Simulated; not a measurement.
Final energies of CSi ([Si]=[C]) in kcal/mol relative to the state "triplet", each level at its own relaxed geometry (unnamed code in def2-TZVP; open shells unrestricted; singlets unrestricted at PBE, unrestricted at r2SCAN, unrestricted at B3LYP (VWN5), unrestricted at PBE0). These are local relaxations, not a global search.

A dagger marks a broken-symmetry M_S = 0 solution, which mixes the singlet with higher spin states; where it is the zero, the whole column rests on it.

The multiplicity alone is fixed; the levels may sit in different spatial states of the open shells. CCSD(T) was run as well and is left out as doubtful (T1 = 0.103).

The structure taken as zero, at PBE0/def2-TZVP:

```xyz
2

Si     0.8543    -0.0270    -0.0203
C     -0.8543     0.0270     0.0203
```
Charge 0, spin multiplicity 3.

```
state             ends at PBE0 as   PBE  r2SCAN  B3LYP (VWN5)  PBE0
-------  ------------------------  ----  ------  ------------  ----
singlet  bonds of the start (C∞v)  6.1†    5.7†          6.4†  7.0†
triplet  bonds of the start (C∞v)   0.0     0.0           0.0   0.0
quintet  bonds of the start (C∞v)  44.6    41.4          43.8     ?
```

Problem. Estimate the withheld PBE0 energies.

Solution. 
- quintet, PBE0: 40.6

singlet at PBE0: With <S²> = 1.02, this M_S = 0 solution mixes singlet and triplet and is not a pure singlet.
